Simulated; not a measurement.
Results of a calculation; reference values are marked as such.
All-electron atom: No74+ in [Ar] 3d10. Code: a radial shooting solver on a logarithmic mesh with Libxc functionals. Model: Dirac Kohn-Sham, exchange-only PBE, spin-unpolarised, spherical densities, finite nucleus; Fermi nuclear charge, rms radius 5.9 fm (estimated from 0.836 A^(1/3) + 0.57 fm).

Spin-orbit splittings of the eigenvalues, e(l+1/2) - e(l-1/2), with zeta = 2 splitting/(2l+1) and mean radii in bohr:

shell  occ.  splitting (eV)  zeta (eV)  <r> j=l-1/2  <r> j=l+1/2
2p        6            6530       4353      0.03793      0.04953
3p        6            1620       1080       0.1143       0.1335
3d       10           313.8      125.5       0.1140       0.1195

The calculation behind this took 0.07 s of wall time on one thread (processor not recorded).
